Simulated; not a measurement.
Species: Al23P23H52 rod of 10 cages (charge 0, multiplicity 1).

Calculation: PBE-D3(BJ)/def2-SVP. No frequencies were computed at this level.

Input:
```yaml
crystal:
  periodic: [false, false, false]
  atoms:
    - { symbol: Al, position_ang: [2.051785, -0.691874, -0.673601] }
    - { symbol: P, position_ang: [0.687978, -2.038993, 0.677723] }
    - { symbol: P, position_ang: [0.658845, 0.674852, -2.071937] }
    - { symbol: P, position_ang: [3.436118, 0.660824, 0.678882] }
    - { symbol: Al, position_ang: [-0.661971, -3.385403, -0.627879] }
    - { symbol: Al, position_ang: [-0.689434, -0.704676, -3.403089] }
    - { symbol: Al, position_ang: [-0.656369, -0.690695, 2.064089] }
    - { symbol: Al, position_ang: [-0.662711, 2.009739, -0.652974] }
    - { symbol: Al, position_ang: [2.031709, 2.05184, -3.420425] }
    - { symbol: Al, position_ang: [2.036347, 2.064544, 2.063613] }
    - { symbol: Al, position_ang: [4.803464, 2.053571, -0.663924] }
    - { symbol: P, position_ang: [-2.056095, -2.016027, -2.037201] }
    - { symbol: P, position_ang: [-2.057652, 0.681577, 0.731942] }
    - { symbol: P, position_ang: [0.683083, 0.696479, 3.379055] }
    - { symbol: P, position_ang: [0.678739, 3.402123, 0.699477] }
    - { symbol: P, position_ang: [3.450271, 3.415364, -2.027329] }
    - { symbol: Al, position_ang: [-3.405771, -0.673373, -0.681554] }
    - { symbol: Al, position_ang: [2.050242, 4.799347, -0.660948] }
    - { symbol: P, position_ang: [-2.028365, -4.792494, 0.71317] }
    - { symbol: P, position_ang: [-2.074076, -2.044979, 3.435475] }
    - { symbol: P, position_ang: [3.414433, 3.410044, 3.410947] }
    - { symbol: P, position_ang: [6.139664, 3.419445, 0.674411] }
    - { symbol: Al, position_ang: [-3.39628, -3.406758, -3.396187] }
    - { symbol: Al, position_ang: [-3.402646, -3.394748, 2.083453] }
    - { symbol: Al, position_ang: [4.7815, 4.766665, -3.407281] }
    - { symbol: Al, position_ang: [4.803049, 4.759221, 2.057044] }
    - { symbol: P, position_ang: [-4.759928, -2.055033, 0.698673] }
    - { symbol: P, position_ang: [3.421748, 6.137092, 0.710587] }
    - { symbol: Al, position_ang: [-3.435191, -6.143738, -0.688146] }
    - { symbol: Al, position_ang: [7.516708, 4.785245, -0.663763] }
    - { symbol: P, position_ang: [-4.758721, -4.786002, -2.040588] }
    - { symbol: P, position_ang: [6.149189, 6.157349, -2.023045] }
    - { symbol: Al, position_ang: [-6.151582, -3.378174, -0.65945] }
    - { symbol: Al, position_ang: [4.781368, 7.497255, -0.648497] }
    - { symbol: P, position_ang: [-4.74497, -4.765492, 3.437414] }
    - { symbol: P, position_ang: [6.158817, 6.150567, 3.440794] }
    - { symbol: P, position_ang: [-4.756023, -7.501227, 0.667383] }
    - { symbol: P, position_ang: [8.861827, 6.122649, 0.660363] }
    - { symbol: Al, position_ang: [-6.145325, -6.16033, -3.404229] }
    - { symbol: Al, position_ang: [-6.155878, -6.117132, 2.056273] }
    - { symbol: Al, position_ang: [7.456549, 7.513982, 2.053409] }
    - { symbol: P, position_ang: [-7.512907, -4.759574, 0.722446] }
    - { symbol: P, position_ang: [6.128567, 8.869369, 0.707438] }
    - { symbol: Al, position_ang: [-6.156875, -8.887082, -0.691995] }
    - { symbol: P, position_ang: [-7.498078, -7.511877, -2.036577] }
    - { symbol: Al, position_ang: [-8.911389, -6.162188, -0.672939] }
    - { symbol: H, position_ang: [2.940903, -1.551526, -1.536791] }
    - { symbol: H, position_ang: [1.520432, -2.872737, 1.544494] }
    - { symbol: H, position_ang: [4.223923, -0.142167, 1.534881] }
    - { symbol: H, position_ang: [0.190422, -4.302327, -1.588253] }
    - { symbol: H, position_ang: [0.183034, -1.590909, -4.293829] }
    - { symbol: H, position_ang: [-1.630645, 0.242581, -4.313217] }
    - { symbol: H, position_ang: [-1.568, 2.959439, -1.581983] }
    - { symbol: H, position_ang: [2.978777, 1.153649, -4.28842] }
    - { symbol: H, position_ang: [1.139738, 2.967538, -4.33227] }
    - { symbol: H, position_ang: [5.720398, 1.156184, -1.621056] }
    - { symbol: H, position_ang: [-2.889914, 1.499704, 1.547544] }
    - { symbol: H, position_ang: [-0.162132, 1.494048, 4.263793] }
    - { symbol: H, position_ang: [1.496361, -0.168587, 4.244185] }
    - { symbol: H, position_ang: [-0.130842, 4.240163, 1.50253] }
    - { symbol: H, position_ang: [-4.303738, 0.225203, -1.550821] }
    - { symbol: H, position_ang: [1.143365, 5.69621, -1.54633] }
    - { symbol: H, position_ang: [-1.241831, -5.569489, 1.516112] }
    - { symbol: H, position_ang: [-2.855163, -1.240462, 4.285244] }
    - { symbol: H, position_ang: [-1.223635, -2.891546, 4.241262] }
    - { symbol: H, position_ang: [2.578311, 4.233415, 4.286666] }
    - { symbol: H, position_ang: [4.250275, 2.626692, 4.243652] }
    - { symbol: H, position_ang: [6.949276, 2.555697, 1.514032] }
    - { symbol: H, position_ang: [-2.520955, -4.316926, -4.313061] }
    - { symbol: H, position_ang: [-4.312229, -2.522313, -4.280486] }
    - { symbol: H, position_ang: [5.698097, 3.877172, -4.324943] }
    - { symbol: H, position_ang: [3.881769, 5.684756, -4.276306] }
    - { symbol: H, position_ang: [-5.614402, -1.247549, 1.531758] }
    - { symbol: H, position_ang: [2.536778, 6.958249, 1.538474] }
    - { symbol: H, position_ang: [-2.526232, -7.016186, -1.579787] }
    - { symbol: H, position_ang: [8.406983, 3.839417, -1.583623] }
    - { symbol: H, position_ang: [6.978875, 6.996607, -2.871421] }
    - { symbol: H, position_ang: [-7.024743, -2.514505, -1.561703] }
    - { symbol: H, position_ang: [3.875403, 8.372682, -1.588307] }
    - { symbol: H, position_ang: [-5.604444, -3.945388, 4.255523] }
    - { symbol: H, position_ang: [-3.955614, -5.612087, 4.268175] }
    - { symbol: H, position_ang: [5.308273, 6.964626, 4.219478] }
    - { symbol: H, position_ang: [6.957325, 5.304334, 4.249173] }
    - { symbol: H, position_ang: [-3.945137, -8.326239, 1.538499] }
    - { symbol: H, position_ang: [9.721807, 5.336965, 1.512756] }
    - { symbol: H, position_ang: [9.722344, 6.974294, -0.134955] }
    - { symbol: H, position_ang: [-5.207, -7.026358, -4.326411] }
    - { symbol: H, position_ang: [-7.067544, -5.270294, -4.28623] }
    - { symbol: H, position_ang: [-7.054161, -7.04076, 2.968584] }
    - { symbol: H, position_ang: [8.384227, 8.407191, 2.972829] }
    - { symbol: H, position_ang: [-8.341091, -3.949411, 1.533708] }
    - { symbol: H, position_ang: [5.29724, 9.666675, 1.500909] }
    - { symbol: H, position_ang: [6.958968, 9.709171, -0.094064] }
    - { symbol: H, position_ang: [-5.228379, -9.778196, -1.58339] }
    - { symbol: H, position_ang: [-7.061232, -9.780027, 0.221974] }
    - { symbol: H, position_ang: [-8.354799, -8.29296, -2.878292] }
    - { symbol: H, position_ang: [-9.760069, -5.247329, -1.573178] }
    - { symbol: H, position_ang: [-9.774116, -7.039826, 0.261658] }
basis:
  gaussian: { orbitals: def2-svp }
hamiltonian:
  xc: pbe
  dispersion: d3bj
relax:
  max_steps: 150
  f_tol: 0.02
scf:
  lower_state_search: "off"
```

Output:

```
[...]
relax step   7: F+E_penalty+E_count = -365960.48875638 eV  Δ(F+E_penalty+E_count) = -7.794e-3 eV  max|allowed force component| = 2.762e-2 eV/Å  Δτ_max = 0.0621 Å  (20 SCF iters, accepted)
these checks for a lower state are left out or cut short: stability, starts, cluster_reference, orbital_swaps, neighbouring_geometries, increment
12216 factors; their error is unknown
mean field -365952.77934656 eV, -13448.5165892832 hartree, gradient 5.1e-6 eV, S^2 0.000000; 0 other end points of the search recorded, 0 dependent functions left out
reference -365952.77952261 eV, -13448.5165957527 hartree; 348, 348 occupied and 740, 740 virtual orbitals, 12216 factors
relax step   8: F+E_penalty+E_count = -365960.47355804 eV  Δ(F+E_penalty+E_count) = +1.520e-2 eV  max|allowed force component| = 1.995e-1 eV/Å  Δτ_max = 0.0450 Å  (21 SCF iters, rejected (line search))
these checks for a lower state are left out or cut short: stability, starts, cluster_reference, orbital_swaps, neighbouring_geometries, increment
12216 factors; their error is unknown
mean field -365952.80130993 eV, -13448.5173964221 hartree, gradient 5.2e-6 eV, S^2 0.000000; 0 other end points of the search recorded, 0 dependent functions left out
reference -365952.80148624 eV, -13448.5174029013 hartree; 348, 348 occupied and 740, 740 virtual orbitals, 12216 factors
relax step   9: F+E_penalty+E_count = -365960.49106670 eV  Δ(F+E_penalty+E_count) = -2.310e-3 eV  max|allowed force component| = 1.437e-2 eV/Å  Δτ_max = 0.0219 Å  (21 SCF iters, accepted)
these checks for a lower state are left out or cut short: stability, starts, cluster_reference, orbital_swaps, neighbouring_geometries, increment
12216 factors; their error is unknown
mean field -365952.80127209 eV, -13448.5173950316 hartree, gradient 4.9e-6 eV, S^2 0.000000; 0 other end points of the search recorded, 0 dependent functions left out
reference -365952.80144827 eV, -13448.5174015060 hartree; 348, 348 occupied and 740, 740 virtual orbitals, 12216 factors
relax step  10: F+E_penalty+E_count = -365960.49222484 eV  Δ(F+E_penalty+E_count) = -1.158e-3 eV  max|allowed force component| = 2.235e-2 eV/Å  Δτ_max = 0.0328 Å  (21 SCF iters, accepted)
these checks for a lower state are left out or cut short: stability, starts, cluster_reference, orbital_swaps, neighbouring_geometries, increment
12216 factors; their error is unknown
mean field -365952.80107555 eV, -13448.5173878087 hartree, gradient 4.7e-6 eV, S^2 0.000000; 0 other end points of the search recorded, 0 dependent functions left out
reference -365952.80125170 eV, -13448.5173942822 hartree; 348, 348 occupied and 740, 740 virtual orbitals, 12216 factors
relax step  11: F+E_penalty+E_count = -365960.49309932 eV  Δ(F+E_penalty+E_count) = -8.745e-4 eV  max|allowed force component| = 1.105e-2 eV/Å  Δτ_max = 0.0238 Å  (21 SCF iters, accepted)
these checks for a lower state are left out or cut short: stability, starts, cluster_reference, orbital_swaps, neighbouring_geometries, increment
12216 factors; their error is unknown
mean field evaluation 96: about -365952.8005 eV, gradient 2.2e-1 eV
mean field -365952.80069641 eV, -13448.5173738756 hartree, gradient 4.6e-6 eV, S^2 0.000000; 0 other end points of the search recorded, 0 dependent functions left out
reference -365952.80087249 eV, -13448.5173803464 hartree; 348, 348 occupied and 740, 740 virtual orbitals, 12216 factors
relax step  12: F+E_penalty+E_count = -365960.49361202 eV  Δ(F+E_penalty+E_count) = -5.127e-4 eV  max|allowed force component| = 1.092e-2 eV/Å  Δτ_max = 0.0242 Å  (21 SCF iters, accepted)
Total energy: -365960.49378810 eV, -13448.8000897808 hartree
Atom 0 at     2.082139    -0.786396    -0.829097 Å, force    -0.002943     0.006152    -0.003646 eV/Å
Atom 1 at     0.663886    -2.092845     0.612508 Å, force    -0.000665     0.000498     0.004367 eV/Å
Atom 2 at     0.731492     0.735044    -1.968546 Å, force    -0.003428    -0.002179     0.000576 eV/Å
Atom 3 at     3.450457     0.691978     0.610437 Å, force    -0.001529    -0.001502     0.004241 eV/Å
Atom 4 at    -0.704116    -3.563212    -0.834761 Å, force     0.000908     0.001383    -0.002935 eV/Å
Atom 5 at    -0.691052    -0.676556    -3.457129 Å, force     0.005023     0.000315    -0.005668 eV/Å
Atom 6 at    -0.759973    -0.764905     1.884876 Å, force    -0.001720     0.000841    -0.003936 eV/Å
Atom 7 at    -0.785993     2.083993    -0.822182 Å, force     0.005684    -0.002314    -0.001842 eV/Å
Atom 8 at     2.085534     2.068124    -3.444367 Å, force     0.006263     0.010915    -0.007953 eV/Å
Atom 9 at     2.038214     2.031058     1.886859 Å, force    -0.000245    -0.002243    -0.007243 eV/Å
Atom 10 at     4.866715     1.998379    -0.829827 Å, force    -0.003389     0.003065    -0.004716 eV/Å
Atom 11 at    -2.039328    -2.032025    -1.982700 Å, force    -0.001720    -0.002973     0.000294 eV/Å
Atom 12 at    -2.090027     0.662965     0.618982 Å, force    -0.003119    -0.000017     0.001675 eV/Å
Atom 13 at     0.658973     0.649095     3.281237 Å, force     0.002119     0.002755    -0.000201 eV/Å
Atom 14 at     0.694690     3.446991     0.619429 Å, force    -0.000715    -0.000322     0.006634 eV/Å
Atom 15 at     3.508056     3.513201    -1.968973 Å, force     0.004353     0.003187    -0.003376 eV/Å
Atom 16 at    -3.566994    -0.698618    -0.827570 Å, force     0.004228    -0.002636    -0.003954 eV/Å
Atom 17 at     1.993765     4.867045    -0.823253 Å, force     0.003241    -0.005232    -0.006377 eV/Å
Atom 18 at    -2.124497    -4.866419     0.601221 Å, force    -0.006141    -0.001266     0.002357 eV/Å
Atom 19 at    -2.136827    -2.142982     3.274281 Å, force    -0.000727    -0.000930     0.002580 eV/Å
Atom 20 at     3.447780     3.442291     3.287668 Å, force     0.004483     0.003034     0.000504 eV/Å
Atom 21 at     6.218754     3.482322     0.627369 Å, force     0.000979     0.003420     0.002951 eV/Å
Atom 22 at    -3.462635    -3.456428    -3.442084 Å, force     0.000153     0.005962    -0.005721 eV/Å
Atom 23 at    -3.566586    -3.567192     1.888117 Å, force     0.001137    -0.001268    -0.004083 eV/Å
Atom 24 at     4.768854     4.785414    -3.564368 Å, force    -0.006538    -0.005196    -0.002501 eV/Å
Atom 25 at     4.849795     4.849641     1.937349 Å, force    -0.001135    -0.003362    -0.001467 eV/Å
Atom 26 at    -4.868123    -2.122386     0.606722 Å, force    -0.001216    -0.001782     0.006688 eV/Å
Atom 27 at     3.481401     6.219052     0.628866 Å, force     0.003062     0.002816     0.002130 eV/Å
Atom 28 at    -3.532627    -6.366029    -0.774804 Å, force     0.001074     0.001100    -0.002744 eV/Å
Atom 29 at     7.651282     4.776701    -0.792255 Å, force    -0.003388     0.003167    -0.000407 eV/Å
Atom 30 at    -4.818310    -4.810982    -1.967415 Å, force    -0.003232    -0.007135     0.005379 eV/Å
Atom 31 at     6.165175     6.165878    -1.991659 Å, force     0.001204     0.000846     0.001687 eV/Å
Atom 32 at    -6.370475    -3.526223    -0.770180 Å, force    -0.000884     0.001865    -0.005787 eV/Å
Atom 33 at     4.775068     7.651261    -0.792251 Å, force     0.003657    -0.004763    -0.001886 eV/Å
Atom 34 at    -4.910132    -4.911561     3.315146 Å, force     0.001573     0.000213     0.007681 eV/Å
Atom 35 at     6.226289     6.226201     3.376722 Å, force     0.001620     0.004088     0.010718 eV/Å
Atom 36 at    -4.959126    -7.598521     0.699021 Å, force    -0.002326    -0.001385     0.000649 eV/Å
Atom 37 at     8.856203     6.251306     0.778984 Å, force     0.004963     0.001451     0.003165 eV/Å
Atom 38 at    -6.191668    -6.182547    -3.472802 Å, force     0.001444     0.004702    -0.005389 eV/Å
Atom 39 at    -6.451076    -6.448916     2.120898 Å, force    -0.001601    -0.002497     0.008773 eV/Å
Atom 40 at     7.761446     7.763617     2.291590 Å, force    -0.003023    -0.004178    -0.000961 eV/Å
Atom 41 at    -7.601748    -4.954757     0.702487 Å, force    -0.001138    -0.003335    -0.000403 eV/Å
Atom 42 at     6.247185     8.857210     0.780430 Å, force    -0.001500     0.008945     0.002460 eV/Å
Atom 43 at    -6.334160    -9.171927    -0.624412 Å, force     0.004461    -0.004947    -0.004480 eV/Å
Atom 44 at    -7.501282    -7.495931    -1.899977 Å, force     0.002227     0.000071     0.008859 eV/Å
Atom 45 at    -9.175227    -6.330978    -0.619679 Å, force    -0.007062     0.005401    -0.006322 eV/Å
Atom 46 at     3.147278    -1.688875    -1.597741 Å, force    -0.001037     0.000286     0.002676 eV/Å
Atom 47 at     1.475676    -2.805884     1.558819 Å, force    -0.000329    -0.000395    -0.003109 eV/Å
Atom 48 at     4.273066    -0.011631     1.554215 Å, force     0.000702    -0.000522    -0.002422 eV/Å
Atom 49 at     0.366735    -4.461747    -1.603176 Å, force    -0.004077     0.001431     0.002558 eV/Å
Atom 50 at     0.381718    -1.607325    -4.206375 Å, force    -0.004575     0.002060     0.000949 eV/Å
Atom 51 at    -1.626694     0.401648    -4.192022 Å, force     0.000640    -0.002134     0.001227 eV/Å
Atom 52 at    -1.688213     3.152934    -1.585651 Å, force    -0.000939    -0.000266     0.000970 eV/Å
Atom 53 at     3.184446     1.141082    -4.158908 Å, force    -0.002906     0.001842     0.003090 eV/Å
Atom 54 at     1.175974     3.152983    -4.201034 Å, force     0.003293    -0.006257     0.000827 eV/Å
Atom 55 at     5.951687     1.121231    -1.598136 Å, force    -0.000338    -0.000780     0.001565 eV/Å
Atom 56 at    -2.799879     1.473733     1.568634 Å, force     0.001293    -0.000349    -0.002923 eV/Å
Atom 57 at    -0.062614     1.470941     4.204231 Å, force    -0.000724    -0.001779    -0.000424 eV/Å
Atom 58 at     1.481017    -0.077290     4.200223 Å, force     0.000241     0.000768    -0.000384 eV/Å
Atom 59 at    -0.005880     4.267037     1.567839 Å, force    -0.000804    -0.001223    -0.004390 eV/Å
Atom 60 at    -4.466494     0.374603    -1.591252 Å, force     0.000926    -0.002198     0.002463 eV/Å
Atom 61 at     1.110372     5.948768    -1.589200 Å, force    -0.000061    -0.000213     0.003153 eV/Å
Atom 62 at    -1.314692    -5.582630     1.546275 Å, force     0.002064    -0.000217    -0.001496 eV/Å
Atom 63 at    -2.854051    -1.319025     4.199302 Å, force     0.002342     0.000955    -0.000419 eV/Å
Atom 64 at    -1.310621    -2.863514     4.194761 Å, force    -0.001058     0.001249    -0.000906 eV/Å
Atom 65 at     2.712279     4.251682     4.210124 Å, force    -0.000967    -0.000025     0.000925 eV/Å
Atom 66 at     4.261423     2.709344     4.208511 Å, force    -0.000762    -0.000719     0.000557 eV/Å
Atom 67 at     7.067071     2.784901     1.552931 Å, force    -0.003177     0.000626    -0.002172 eV/Å
Atom 68 at    -2.408621    -4.405465    -4.198008 Å, force    -0.003521     0.002807     0.003446 eV/Å
Atom 69 at    -4.411876    -2.402521    -4.198047 Å, force     0.003933    -0.004459     0.001899 eV/Å
Atom 70 at     5.874602     3.883208    -4.290518 Å, force    -0.000035     0.001802     0.000244 eV/Å
Atom 71 at     3.860782     5.902890    -4.265310 Å, force     0.001737     0.000711     0.000155 eV/Å
Atom 72 at    -5.582478    -1.314414     1.554980 Å, force     0.000903     0.000043    -0.003345 eV/Å
Atom 73 at     2.785763     7.067863     1.555234 Å, force     0.000088    -0.002529    -0.000847 eV/Å
Atom 74 at    -2.490683    -7.303966    -1.539485 Å, force     0.000012     0.001901     0.000849 eV/Å
Atom 75 at     8.779241     3.962410    -1.562992 Å, force     0.000905    -0.000896     0.000523 eV/Å
Atom 76 at     7.024592     7.026980    -2.754091 Å, force    -0.000695    -0.001075     0.003922 eV/Å
Atom 77 at    -7.308225    -2.481815    -1.532111 Å, force     0.002899    -0.001300     0.002580 eV/Å
Atom 78 at     3.960167     8.777949    -1.564217 Å, force    -0.000548     0.001091     0.001891 eV/Å
Atom 79 at    -5.551144    -4.021344     4.237576 Å, force     0.001963    -0.003296    -0.003440 eV/Å
Atom 80 at    -4.019504    -5.556531     4.234408 Å, force    -0.002713     0.002886    -0.003448 eV/Å
Atom 81 at     5.423581     6.962250     4.304666 Å, force     0.002829    -0.003145    -0.002373 eV/Å
Atom 82 at     6.963855     5.424188     4.303958 Å, force    -0.003298     0.001181    -0.001880 eV/Å
Atom 83 at    -4.126896    -8.387568     1.560828 Å, force    -0.001907     0.004265    -0.000826 eV/Å
Atom 84 at     9.813385     5.521866     1.555174 Å, force    -0.001096     0.001512    -0.000080 eV/Å
Atom 85 at     9.774479     7.072154     0.048821 Å, force    -0.000755    -0.004213     0.000466 eV/Å
Atom 86 at    -5.189403    -7.161817    -4.264418 Å, force    -0.003778     0.001942     0.002623 eV/Å
Atom 87 at    -7.173805    -5.178931    -4.259303 Å, force     0.002502    -0.004550     0.002241 eV/Å
Atom 88 at    -7.221205    -7.220182     3.288660 Å, force     0.001225     0.001316    -0.004916 eV/Å
Atom 89 at     8.637760     8.640164     3.287247 Å, force    -0.000180    -0.000091    -0.000523 eV/Å
Atom 90 at    -8.390272    -4.124180     1.566358 Å, force     0.003827    -0.002212    -0.001581 eV/Å
Atom 91 at     5.514419     9.811244     1.557591 Å, force     0.003800    -0.002568    -0.000626 eV/Å
Atom 92 at     7.065801     9.778966     0.052038 Å, force    -0.004764    -0.001773     0.000893 eV/Å
Atom 93 at    -5.303467   -10.030483    -1.512075 Å, force    -0.003375    -0.000695     0.003038 eV/Å
Atom 94 at    -7.295920    -9.905656     0.440706 Å, force     0.003730     0.003610     0.001075 eV/Å
Atom 95 at    -8.314113    -8.308023    -2.762631 Å, force    -0.000878     0.000771     0.000653 eV/Å
Atom 96 at   -10.036499    -5.300825    -1.505339 Å, force    -0.000961    -0.003394     0.003217 eV/Å
Atom 97 at    -9.906073    -7.293975     0.446293 Å, force     0.003931     0.003485     0.001487 eV/Å
Dipole moment:     8.517932     8.506050     7.612689 e Å
Checks for a lower state left out: stability, starts, cluster_reference, orbital_swaps, neighbouring_geometries, increment
```

Cost: roughly 70 core-minutes.
